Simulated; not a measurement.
Species: V. Configuration: [Ar] 3d4 4s1 (not the ground configuration).

All-electron calculation, Dirac Kohn-Sham, PBEsol, spin-unpolarised, spherical densities, point nucleus; open shells are shared between the two j in proportion to 2j + 1. Program: a radial shooting solver on a logarithmic mesh with Libxc functionals.

Energy parts (eV):
| part | energy |
|---|---|
| total | -25795.722 |
| kinetic | 26068.794 |
| electron-nucleus | -61544.286 |
| Hartree | 10883.557 |
| exchange-correlation | -1203.787 |

Orbitals (lengths in bohr, moments of r in powers of bohr):
| orbital | occ. | eigenvalue (eV) | <1/r> | <r^4> |
|---|---|---|---|---|
| 1s1/2 | 2 | -5353.861 | 22.82 | 0.00009094 |
| 2s1/2 | 2 | -597.5997 | 4.809 | 0.02224 |
| 2p1/2 | 2 | -503.2950 | 4.747 | 0.01724 |
| 2p3/2 | 4 | -496.2040 | 4.681 | 0.01784 |
| 3s1/2 | 2 | -66.3598 | 1.480 | 1.818 |
| 3p1/2 | 2 | -40.9724 | 1.349 | 2.732 |
| 3p3/2 | 4 | -40.1549 | 1.335 | 2.831 |
| 4s1/2 | 1 | -3.8827 | 0.3646 | 375.5 |
| 3d3/2 | 1.6 | -2.4753 | 0.8759 | 62.38 |
| 3d5/2 | 2.4 | -2.4198 | 0.8711 | 64.64 |

The highest occupied level is 3d5/2 at -2.420 eV. Summed over all electrons, <r^2> = 41.77 bohr^2, which gives a Langevin (diamagnetic) susceptibility term of -33.1 x 10^-6 cm^3/mol.

The calculation behind this took 0.14 s of wall time on one thread (processor not recorded).
